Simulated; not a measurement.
Results of a calculation; reference values are marked as such.
Species: the zinc ion Zn+. Configuration: [Ar] 3d10 4f1 (not the ground configuration). Code: a radial shooting solver on a logarithmic mesh with Libxc functionals. Model: scalar-relativistic Kohn-Sham, Wu-Cohen GGA, spin-polarised, spherical densities, point nucleus; open shells are filled with parallel spins first.

Unscreened Slater integrals over Kohn-Sham orbitals (eV). They are taken over the spin-up orbitals.

F0(4f,4f): 2.8332
F2(4f,4f): 1.6288
F4(4f,4f): 1.1029
F6(4f,4f): 0.82175
F0(4f,3d): 3.4828
F2(4f,3d): 0.086031
F4(4f,3d): 0.010254
G1(4f,3d): 0.0052494
G3(4f,3d): 0.0029225
G5(4f,3d): 0.0019815
F0(4f,3p): 3.4830
F2(4f,3p): 0.051548
G2(4f,3p): 0.00049940
G4(4f,3p): 0.00031674
F0(4f,3s): 3.4830
G3(4f,3s): 0.00024406
F0(3d,3d): 28.953
F2(3d,3d): 13.153
F4(3d,3d): 8.1365
F0(3d,3p): 31.383
F2(3d,3p): 14.631
G1(3d,3p): 18.077
G3(3d,3p): 10.921
F0(3d,3s): 31.992
G2(3d,3s): 13.659
F0(3p,3p): 34.472
F2(3p,3p): 17.168
F0(3p,3s): 35.180
G1(3p,3s): 23.240
F0(3s,3s): 35.954

Derived for the open shells (J is the average intra-shell exchange parameter used in DFT+U). 4f: F4/F2 = 0.677, F6/F2 = 0.505, J = (286 F2 + 195 F4 + 250 F6)/6435 = 0.1377 eV.

Run time: the calculation behind this took 0.18 s (wall time) on one thread (processor not recorded).
